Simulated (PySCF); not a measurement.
Atoms are numbered as in `[CH3:1][C@H:2]1[SiH2:3][CH:4]=[C:5]1[C:6]#[C:7][C:8]([NH2:9])=[O:10]`. Each H is labelled by its parent atom. Ha(Si3) is cis to C1 on the ring; Ha(N9) is cis to the C=O or C=S heteroatom; Hb(Si3) is trans to C1 on the ring; Hb(N9) is trans to the C=O or C=S heteroatom.

[PySCF: NMR shieldings at PBE0/pcSseg-1/GIAO; structure optimised with GFN2-xTB; fast rotation and ring inversion assumed for equivalent nuclei; no relativistic terms; single conformer; no solvent]

δ = σ(ref) − σ, references computed at the same level: ¹³C (σ = 186.93 ppm) and ¹H (σ = 31.72 ppm) and ²⁹Si (σ = 349.16 ppm) vs TMS; ¹⁵N (σ = 267.73 ppm) vs NH3; H2O for ¹⁷O (σ = 336.08 ppm).

```tsv
atoms	nucleus	count	δ (ppm)
O10	¹⁷O	1	446.0
C4	¹³C	1	154.9
Hb(N9)	¹H	1	?
Si3	²⁹Si	1	-39.2
Ha(Si3)	¹H	1	4.53
C2	¹³C	1	?
C6	¹³C	1	?
Hb(Si3)	¹H	1	4.88
C8	¹³C	1	155.1
H(C4)	¹H	1	6.73
N9	¹⁵N	1	?
Ha(N9)	¹H	1	4.73
C1	¹³C	1	19.3
C5	¹³C	1	?
H(C2)	¹H	1	2.51
H(C1)	¹H	3	1.43
C7	¹³C	1	95.4
```

Question: Fill in the missing shifts.

Answer: 
- C5: 158.0 ppm, fully substituted alkene carbon; an sp2 carbon of a C=C bond
- C6: 84.9 ppm, alkyne carbon; sp carbons lie upfield of alkene carbons because the cylindrical π system leaves one tensor component strongly shielded
- C2: 36.1 ppm, allylic sp3 CH bonded to Si
- Hb(N9): 5.24 ppm, hydrogen on an amide-type nitrogen; labile proton, position sensitive to the medium
- N9: 124.0 ppm, amide-type nitrogen

Exchangeable OH/NH protons stand at their gas-phase positions; hydrogen bonding in a real sample shifts them, mostly to higher δ. Rotation about the amide-type C–N bond is slow at room temperature, so the two groups on nitrogen are listed apart. Shifts are as computed. Against solution values, carbons near 30 ppm lie about +3 ppm off and those near 130 ppm about +5 ppm. Of 1211 compounds with measured shifts, 218 miss one by over three times the rms of a fit or turn the order of signals round; such compounds aren't used in these exercises. Hydrogen bonding in solution shields acid and N–H amide carbonyl oxygens by tens of ppm. Hydrogen bonding in solution deshields acid and N–H amide carbonyl carbons by as much as 10 ppm beyond these values. Unscaled 17O shifts of doubly bonded oxygen tend to come out too high, by tens of ppm or more. Experimental scales use liquid or dissolved standards, which lie at an offset from isolated NH3 (liquid NH3: subtract about 20 ppm) and H2O (liquid H2O: subtract about 36 ppm).

Time and hardware: the PBE0/pcSseg-1 NMR shielding run behind this (19 atoms in its input) took 75 s on one thread of Arm Neoverse N1, with a peak memory of 1 GiB. The host was shared, so the time is rough.
